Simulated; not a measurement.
Program: an electronic-structure code. Geometries: PBE0-D4/def2-TZVP. ΔE: electronic, gas phase. CCSD(T)/CBS is the MP2 limit (def2-TZVPP, def2-QZVPP) plus CCSD(T) − MP2 in def2-TZVPP, frozen cores. This one scheme is used for every species. DFT in def2-TZVPP. One conformer a species, not always the lowest. Close contacts that the SMILES don't draw, and that count in the energies: Al···F 2.00 Å in `FC[S][AlH2]`.

Reaction (substitution at a C–Si bond): `O[Si](O)(O)CF` + `[AlH2][SH]` → `FC[S][AlH2]` + `O[SiH](O)O`

| level | ΔE (kJ/mol) |
| --- | --- |
| ωB97X-V | 28.3 |
| PBE0 | 32.7 |

Question: What does CCSD(T)/CBS give? (Best estimate.)

Answer: Computed: +26.7 kJ/mol. The listed levels differ from it by 1.6, 6.0 kJ/mol.

Largest T1 diagnostic among the species: 0.012.

In def2-TZVPP, CCSD(T) changes the Hartree–Fock value by −9.2 kJ/mol (the triples alone add −3.3 kJ/mol) and MP2 changes it by −13.6 kJ/mol.

CCSD(T)/CBS has its own doubt, a few kJ/mol and more with outer-core shells, so smaller differences from it don't rank the levels.

Wall times of runs on species here (5 to 11 atoms): PBE0-D4/def2-TZVPP single point (4 runs), 1.2 to 3.4 s each on 2 to 4 threads; CCSD(T)/def2-QZVPP single point, 59 s on 2 threads. They ran on AMD EPYC 9R45 or Arm Neoverse V1 (where recorded). Some hosts were shared, and the program was a development build.
